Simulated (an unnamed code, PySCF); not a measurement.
System: C₃H₇F, charge 0, multiplicity 1. SMILES: FCCC
Structure (B3LYP-D3(BJ)/def2-TZVP (unnamed code) minimum search):
```xyz
11

C      1.5972     0.1985     0.1045
C      0.4634    -0.7788    -0.1922
C     -0.8764    -0.3178     0.3362
F     -1.2573     0.8787    -0.2853
H      1.3939     1.1739    -0.3382
H      1.7230     0.3383     1.1809
H      2.5435    -0.1649    -0.2985
H      0.3757    -0.9435    -1.2696
H      0.6749    -1.7544     0.2580
H     -0.8372    -0.1203     1.4111
H     -1.6624    -1.0486     0.1336
```
Charge 0, spin multiplicity 1.

Wanted: vertical ionisation energy (to the doublet state of charge +1; each state is the SCF solution reached for its spin), in eV. Correlated levels leave the core frozen unless marked. UHF or UKS for open shells. No spin-orbit coupling. No relativistic terms. 

```
level                 program  vertical ionisation energy (eV)
--------------------  -------  -------------------------------
B3LYP/def2-TZVPD      unnamed                            11.63
CAM-B3LYP/def2-TZVPD  unnamed                            11.90
RI-MP2/aug-cc-pVTZ    unnamed                            12.31
SCS-MP2/aug-cc-pVDZ   unnamed                            12.24
CCSD/aug-cc-pVDZ      unnamed                            12.13
CCSD(T)/aug-cc-pVDZ   unnamed                            12.05
```

For comparison, minus the highest occupied orbital energy (PySCF): 7.77 eV at SVWN5/def2-TZVPD, 10.81 eV at M06-2X/def2-TZVPD, 13.18 eV at HF/def2-TZVPD.
